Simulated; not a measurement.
Program: an electronic-structure code.

The input (input.yaml):

```yaml
crystal:
  periodic: [false, false, false]
  atoms:
    - { symbol: B, position_ang: [0.278613, -0.75042, 0.371294] }
    - { symbol: "N", position_ang: [0.032393, -1.492672, 1.549813] }
    - { symbol: H, position_ang: [-0.801826, -1.435126, 2.108795] }
    - { symbol: H, position_ang: [0.752319, -2.073502, 1.948978] }
    - { symbol: O, position_ang: [1.5067, -0.862566, -0.23011] }
    - { symbol: H, position_ang: [1.526041, -0.326809, -1.032116] }
    - { symbol: O, position_ang: [-0.654334, 0.086442, -0.220438] }
    - { symbol: H, position_ang: [-1.508977, 0.072714, 0.222575] }
    - { symbol: Si, position_ang: [-0.55441, 3.180986, 0.864094] }
    - { symbol: H, position_ang: [-1.927345, 2.796422, 0.433193] }
    - { symbol: H, position_ang: [-0.604682, 4.570486, 1.401606] }
    - { symbol: H, position_ang: [0.378665, 3.141073, -0.290587] }
    - { symbol: H, position_ang: [-0.091956, 2.267369, 1.943404] }
basis:
  gaussian: { orbitals: "6-31G*" }
hamiltonian:
  xc: pbe0
neb:
  order_check: false
  images: 9
  f_tol: 0.05
  max_iterations: 8
  final_atoms:
    - { symbol: B, position_ang: [-0.01252967, 0.56289335, -0.27637651] }
    - { symbol: "N", position_ang: [-0.24607081, -0.11658897, 2.25134086] }
    - { symbol: H, position_ang: [-0.80035078, -0.96392136, 2.33919205] }
    - { symbol: H, position_ang: [0.71624757, -0.35124524, 2.47845927] }
    - { symbol: O, position_ang: [1.27403388, 0.08752158, -0.3885305] }
    - { symbol: H, position_ang: [1.32523638, -0.78752894, -0.79789652] }
    - { symbol: O, position_ang: [-1.10281341, -0.09474585, -0.79170767] }
    - { symbol: H, position_ang: [-0.89330768, -0.96469993, -1.15907422] }
    - { symbol: Si, position_ang: [-0.28293254, 2.42765404, 0.45213028] }
    - { symbol: H, position_ang: [-1.63036563, 2.58801382, 1.07905855] }
    - { symbol: H, position_ang: [0.73096296, 2.76092896, 1.50030944] }
    - { symbol: H, position_ang: [-0.17368501, 3.50257546, -0.58739023] }
    - { symbol: H, position_ang: [5.42677573, 6.52354008, 8.9709862] }
  initial_path: idpp
```

Run as:

```bash
$ dft run input.yaml --threads 2 --pin off --max-ram 3072MiB --backend cpu --events-out ev --progress --plain --runs-dir out
```

Q: What happens when this is run, and what is wrong with the input?

A: One atom of the last end point was typed 6 Å (or 6 cell lengths) along each axis away from where it belongs. The program accepted the input, but its numbers aren't properties of this system. It did not converge within its limit.

```
NEB end point (image 0): max|allowed force component| = 2.865e-2 eV/Å (the criterion of neb.relax_end_points is 1.000e-2)
WARN: NEB end point (image 10): max|allowed force component| = 9.651e-1 eV/Å (the criterion of neb.relax_end_points is 1.000e-2). That is over neb.f_tol: it is no minimum, so the barrier can be far off. Relax it first
NEB iter   1: max|band force component| = 4.445e0 eV/Å  barrier→ = 10.0521 eV  barrier← = 0.8010 eV  Δτ_max = 0.2000 Å  (673 SCF iters)
NEB iter   2: max|band force component| = 3.991e0 eV/Å  barrier→ = 9.2511 eV  barrier← = 0.0000 eV  Δτ_max = 0.2000 Å  (381 SCF iters)
NEB iter   3: max|band force component| = 6.414e0 eV/Å  barrier→ = 9.2511 eV  barrier← = 0.0000 eV  Δτ_max = 0.1010 Å  (347 SCF iters)
NEB iter   4: max|band force component| = 3.554e0 eV/Å  barrier→ = 9.2511 eV  barrier← = 0.0000 eV  Δτ_max = 0.1020 Å  (341 SCF iters)
NEB iter   5: max|band force component| = 2.499e0 eV/Å  barrier→ = 9.2511 eV  barrier← = 0.0000 eV  Δτ_max = 0.1033 Å  (344 SCF iters)
NEB iter   6: max|band force component| = 3.241e0 eV/Å  barrier→ = 9.2511 eV  barrier← = 0.0000 eV  Δτ_max = 0.0518 Å  (334 SCF iters)
NEB iter   7: max|band force component| = 1.982e0 eV/Å  barrier→ = 9.2511 eV  barrier← = 0.0000 eV  Δτ_max = 0.1031 Å  (320 SCF iters)
NEB iter   8: max|band force component| = 1.762e0 eV/Å  barrier→ = 9.2511 eV  barrier← = 0.0000 eV  Δτ_max = 0.0512 Å  (318 SCF iters)
Error: NEB band did not converge after 8 iterations: max|band force component| = 1.76e0 eV/Å (threshold 5.0e-2); raise `neb.max_iterations` in a new run, which can start from the last band evaluated (`neb.initial_path`, with `crystal.atoms` and `neb.final_atoms` set to its first and last images), …
```

The PBE0/6-31G* path search behind this (13 atoms in its input) lasted 80 s of wall time on 2 threads of AMD EPYC 9R45 (Zen 5), with a peak memory of 0.22 GiB. The host was shared, so the time is rough. The program was a development build.
